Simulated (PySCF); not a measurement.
Isomers of C7H10OSi. Level of theory: PBE0-D3(BJ)/def2-SVP geometry optimisation, gas phase (PySCF 2.14.0). Energies are electronic, without zero-point or thermal terms, for one conformer each. No frequencies were run at this level. Point groups hold within 0.08 Å.

Problem. Rank from lowest to highest electronic energy at this level (kcal/mol).
A. `[CH:1]#[C:2][C@@H:3]1[CH:4]=[CH:5][CH2:6][Si@@H:7]1[O:8][CH3:9]` with C6–Si7–O8–C9 176°, C2–C3–C4–C5 -135°, C4–C5–C6–Si7 10°, C5–C6–Si7–O8 104°, C2–C3–Si7–C6 138°
B. `[CH:1]#[C:2][C@@H:3]1[CH:4]=[CH:5][CH2:6][Si@H:7]1[O:8][CH3:9]` with C6–Si7–O8–C9 -77°
C. `[CH:1]#[C:2][C@@H:3]1[CH2:4][Si@H:5]1/[CH:6]=[CH:7]/[O:8][CH3:9]` with C4–Si5–C6–C7 -23°, C6–C7–O8–C9 0°
D. `[CH:1]#[C:2][C@@H:3]1[CH2:4][Si@@H:5]1/[CH:6]=[CH:7]/[O:8][CH3:9]` with C4–Si5–C6–C7 149°, C6–C7–O8–C9 -1°
E. `[CH:1]#[C:2][C:3]1=[CH:4][C@@H:5]([CH3:6])[Si@@H:7]([OH:8])[CH2:9]1` with C5–Si7–O8–H -79°, C3–C4–C5–C6 -134°, C4–C5–Si7–O8 -100°, C5–Si7–C9–C3 -13°, C2–C3–C9–Si7 -171°
F. `[CH3:1][c:2]1[cH:3][cH:4][c:5]([O:6][SiH3:7])[cH:8][cH:9]1` with C4–C5–O6–Si7 180°
G. `[CH3:1][SiH2:2][O:3][c:4]1[cH:5][cH:6][cH:7][cH:8][cH:9]1` with C1–Si2–O3–C4 -178°, Si2–O3–C4–C5 178°
H. `[SiH3:1][O:2][CH2:3][c:4]1[cH:5][cH:6][cH:7][cH:8][cH:9]1` with Si1–O2–C3–C4 -65°, O2–C3–C4–C5 -44°
I. `[CH:1]#[C:2][SiH2:3][O:4]/[CH:5]=[CH:6]/[CH2:7][CH:8]=[CH2:9]` with C2–Si3–O4–C5 65°, Si3–O4–C5–C6 -4°, C5–C6–C7–C8 -116°, C6–C7–C8–C9 -119°
J. `[CH2:1]=[C:2]1[CH:3]=[CH:4]/[C:5]1=[C:6](\[CH3:7])[O:8][SiH3:9]` with C5–C6–O8–Si9 156°

Solution. G (0.0), F (8.8), H (15.7), E (49.3), A (64.5), B (65.5), J (75.8), I (86.8), D (114.5), C (115.3).

As drawn, the lowest has an aromatic ring and an Si–O bond, which the highest lacks; the highest has a three-membered ring, a C≡C bond and a C=C bond outside aromatic rings, which the lowest lacks. Neighbours under 2.5 kcal/mol apart (C#C[C@@H]1C=CC[Si@@H]1OC and C#C[C@@H]1C=CC[Si@H]1OC; C#C[C@@H]1C[Si@@H]1/C=C/OC and C#C[C@@H]1C[Si@H]1/C=C/OC) can change places with a better method, another conformer or zero-point energy. C#C[C@@H]1C=CC[Si@@H]1OC and C#C[C@@H]1C=CC[Si@H]1OC are stereoisomers, 1.0 kcal/mol apart in the conformers taken. C#C[C@@H]1C[Si@@H]1/C=C/OC and C#C[C@@H]1C[Si@H]1/C=C/OC are stereoisomers, 0.8 kcal/mol apart in the conformers taken.

```json
{"SMILES": "C[SiH2]Oc1ccccc1", "E (Eh)": "-636.66775", "E rel (kcal/mol)": "0.0", "dipole (D)": "1.09", "point group": "–", "A, B, C (MHz)": "4368, 699.4, 609.6"}
{"SMILES": "Cc1ccc(O[SiH3])cc1", "E (Eh)": "-636.65368", "E rel (kcal/mol)": "8.8", "dipole (D)": "0.82", "point group": "–", "A, B, C (MHz)": "4521, 693.7, 608.0"}
{"SMILES": "[SiH3]OCc1ccccc1", "E (Eh)": "-636.64269", "E rel (kcal/mol)": "15.7", "dipole (D)": "1.11", "point group": "C1", "A, B, C (MHz)": "2921, 802.0, 757.9"}
{"SMILES": "C#CC1=C[C@@H](C)[Si@@H](O)C1", "E (Eh)": "-636.58917", "E rel (kcal/mol)": "49.3", "dipole (D)": "1.87", "point group": "C1", "A, B, C (MHz)": "2368, 938.0, 757.7"}
{"SMILES": "C#C[C@@H]1C=CC[Si@@H]1OC", "E (Eh)": "-636.56501", "E rel (kcal/mol)": "64.5", "dipole (D)": "0.79", "point group": "C1", "A, B, C (MHz)": "1685, 1407, 862.3"}
{"SMILES": "C#C[C@@H]1C=CC[Si@H]1OC", "E (Eh)": "-636.56336", "E rel (kcal/mol)": "65.5", "dipole (D)": "1.93", "point group": "C1", "A, B, C (MHz)": "2019, 1044, 775.4"}
{"SMILES": "C=C1C=C/C1=C(\\C)O[SiH3]", "E (Eh)": "-636.54695", "E rel (kcal/mol)": "75.8", "dipole (D)": "1.69", "point group": "C1", "A, B, C (MHz)": "2594, 869.8, 663.3"}
{"SMILES": "C#C[SiH2]O/C=C/CC=C", "E (Eh)": "-636.52937", "E rel (kcal/mol)": "86.8", "dipole (D)": "0.99", "point group": "C1", "A, B, C (MHz)": "2227, 605.3, 531.8"}
{"SMILES": "C#C[C@@H]1C[Si@@H]1/C=C/OC", "E (Eh)": "-636.48527", "E rel (kcal/mol)": "114.5", "dipole (D)": "1.81", "point group": "C1", "A, B, C (MHz)": "2248, 717.3, 579.0"}
{"SMILES": "C#C[C@@H]1C[Si@H]1/C=C/OC", "E (Eh)": "-636.48401", "E rel (kcal/mol)": "115.3", "dipole (D)": "3.20", "point group": "C1", "A, B, C (MHz)": "4664, 515.9, 501.4"}
```

Problem. How do the relative energies change in single points at HF/pcSseg-1 (no added dispersion term) on the same geometries?

Solution. 
```tsv
SMILES	PBE0-D3(BJ)/def2-SVP (kcal/mol)	HF/pcSseg-1 (kcal/mol)	shift
C[SiH2]Oc1ccccc1	0.0	0.0	0.0
Cc1ccc(O[SiH3])cc1	8.8	9.6	+0.8
[SiH3]OCc1ccccc1	15.7	13.2	-2.5
C#CC1=C[C@@H](C)[Si@@H](O)C1	49.3	46.1	-3.2
C#C[C@@H]1C=CC[Si@@H]1OC	64.5	57.8	-6.7
C#C[C@@H]1C=CC[Si@H]1OC	65.5	57.8	-7.7
C=C1C=C/C1=C(\C)O[SiH3]	75.8	76.6	+0.8
C#C[SiH2]O/C=C/CC=C	86.8	68.3	-18.5
C#C[C@@H]1C[Si@@H]1/C=C/OC	114.5	114.7	+0.2
C#C[C@@H]1C[Si@H]1/C=C/OC	115.3	115.3	0.0
```

Each column counts from its own lowest isomer. The lowest isomer stays, but the order above it changes; the largest shift is 18.5 kcal/mol.

Wall times with 19 atoms in the input: HF/pcSseg-1 NMR shielding (10 runs), 31 to 47 s each; PBE0-D3(BJ)/def2-SVP geometry optimisation (10 runs), 3.2 to 12 min each. They ran on one thread of various AMD EPYC, Arm Neoverse and Intel Xeon processors. Each time covers all that its run computed. The hosts were shared with other jobs, which can slow a run.
